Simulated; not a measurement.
Computed with an electronic-structure code on PBE0-D4/def2-TZVP structures; ΔE is electronic, products minus reactants. CCSD(T)/CBS is the MP2 limit (def2-TZVPP, def2-QZVPP) plus CCSD(T) − MP2 in def2-TZVPP, frozen cores. This one scheme is used for every species. DFT in def2-TZVPP. For Ge outer-core shells are correlated without core-valence functions, which leaves a few kJ/mol of doubt a bond. Scalar relativity is left out up to krypton. One conformer a species, not always the lowest.

Consider the redistribution: `N[Si](F)(F)Cl` + `[CH3][Ge]([CH3])([F])[Cl]` → `C[Si](F)(F)Cl` + `[CH3][Ge]([NH2])([F])[Cl]`.

```csv
species,PBE energy (Eh)
`N[Si](F)(F)Cl`,-1005.11481
`[CH3][Ge]([CH3])([F])[Cl]`,-2716.35774
`C[Si](F)(F)Cl`,-989.04800
`[CH3][Ge]([NH2])([F])[Cl]`,-2732.41287
```

Question: Work out ΔE.

Answer: ΔE = (-989.04800) + (-2732.41287) − (-1005.11481) − (-2716.35774) = 0.01168 Eh = +0.32 eV. CCSD(T)/CBS gives +0.38 eV.

Largest T1 diagnostic among the species: 0.011.

From PBE to PBE0 (25 % exact exchange), in def2-TZVPP and without D4, ΔE moves by +0.03 eV.

Wall-clock times of runs on species here: PBE0-D4/def2-TZVP vibrational analysis (2 runs), 60 s to 5 min each. They ran on 4 threads of Intel Xeon Platinum 8488C (where recorded). Some shared hosts; development build.
